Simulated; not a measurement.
A set of 12 reactions (hydrolysis), with CCSD(T)/CBS values in kJ/mol:

```csv
reaction,ΔE
`CC[SiH2]Br` + H₂O → `CC[SiH2]O` + HBr,13.9
`N=C[SiH2]CBr` + H₂O → `N=C[SiH2]O` + `CBr`,-99.3
`C=C[Si](Cl)(Cl)Cl` + H₂O → `C=C[Si](O)(Cl)Cl` + HCl,-10.3
`[SH][Sn][Cl]` + H₂O → `[OH][Sn][SH]` + HCl,73.6
`[BH2][Al]([CH3])[CH2]C` + H₂O → `C[CH2][Al]([CH3])[OH]` + BH₃,-171.0
`B[Si](O)(F)F` + H₂O → `O[Si](O)(F)F` + BH₃,-133.2
`Cl[CH]([GeH3])Br` + H₂O → `OC(Cl)Br` + GeH₄,51.3
`O[SiH2][SiH](F)S` + H₂O → `O[SiH2][SiH](O)F` + H₂S,-39.6
`C[SiH](S)CF` + H₂O → `C[SiH](O)CF` + H₂S,-30.0
`[I][GeH2][I]` + H₂O → `[OH][GeH2][I]` + HI,58.4
`[NH2][Al]([SH])[SH]` + H₂O → `[OH][Al]([SH])[SH]` + NH₃,-43.5
`N=C[SiH2]CBr` + H₂O → `O[SiH2]CBr` + `C=N`,-100.5
```

Program: an electronic-structure code. Geometries: PBE0-D4/def2-TZVP. ΔE: electronic, gas phase. CCSD(T)/CBS adds triple-zeta CCSD(T) − MP2 to the extrapolated MP2 energy (def2 sets, frozen cores). This one scheme is used for every species. Functionals use def2-TZVPP. Elements past krypton have def2 core potentials. For Br, Ge, I, Sn outer-core shells are correlated without core-valence functions, which leaves a few kJ/mol of doubt a bond. Scalar relativity is left out up to krypton. One conformer a species, not always the lowest.

(1) Give the mean, mean absolute and largest difference (level minus CCSD(T)/CBS, kJ/mol) for: PBE-D4, r2SCAN-D4, PBE0-D4, ωB97X-V, ωB97M-V, B2PLYP, r2SCAN, HF/def2-TZVPP, MP2/def2-TZVPP, CCSD/def2-TZVPP, CCSD(T)/def2-TZVPP, MP2/def2-QZVPP, HF/CBS(def2), CCSD/CBS(def2). (An estimate is asked.)

The largest T1 diagnostic in the set is 0.017, for `[OH][Sn][SH]` (customary mark 0.02).

CCSD(T)/CBS is a level of theory with its own doubt, and the functionals carry their triple-zeta basis error, so these figures describe this set and don't rank the functionals.

Answers

(1) The calculation gave: 
| level | mean | mean absolute | largest |
| --- | --- | --- | --- |
| PBE-D4 | 3.6 | 8.4 | -24.9 |
| r2SCAN-D4 | -5.5 | 5.5 | -25.9 |
| PBE0-D4 | 2.7 | 5.9 | -19.4 |
| ωB97X-V | -5.6 | 5.9 | -19.5 |
| ωB97M-V | -5.3 | 5.3 | -16.6 |
| B2PLYP | -8.8 | 8.8 | -17.4 |
| r2SCAN | -6.3 | 6.3 | -27.0 |
| HF/def2-TZVPP | -16.3 | 17.6 | -26.7 |
| MP2/def2-TZVPP | -3.2 | 3.5 | -12.9 |
| CCSD/def2-TZVPP | -6.7 | 6.7 | -12.4 |
| CCSD(T)/def2-TZVPP | -5.1 | 5.1 | -11.8 |
| MP2/def2-QZVPP | -0.4 | 3.5 | -11.8 |
| HF/CBS(def2) | -16.8 | 18.0 | -27.4 |
| CCSD/CBS(def2) | -1.6 | 1.8 | -3.3 |

Wall times of runs on species here (2 to 15 atoms): PBE-D4/def2-TZVPP single point (33 runs), 0.2 to 11 s each on 2 to 4 threads, plus one NVIDIA H100 GPU for one of the runs; B97M-V/def2-TZVPP single point (30 runs), 0.55 to 21 s each on 2 to 4 threads, plus one NVIDIA H100 GPU for one of the runs; MP2/def2-QZVPP single point (23 runs), 4.8 to 55 s each on 2 to 4 threads, plus one NVIDIA H100 GPU for one of the runs; PBE0-D4/def2-TZVP vibrational analysis (30 runs), 0.8 s to 3.5 min each on 2 to 4 threads, plus one NVIDIA H100 GPU for one of the runs. They ran on various AMD EPYC, Arm Neoverse and Intel Xeon processors (where recorded). Some hosts and some GPUs were shared, and the program was a development build.
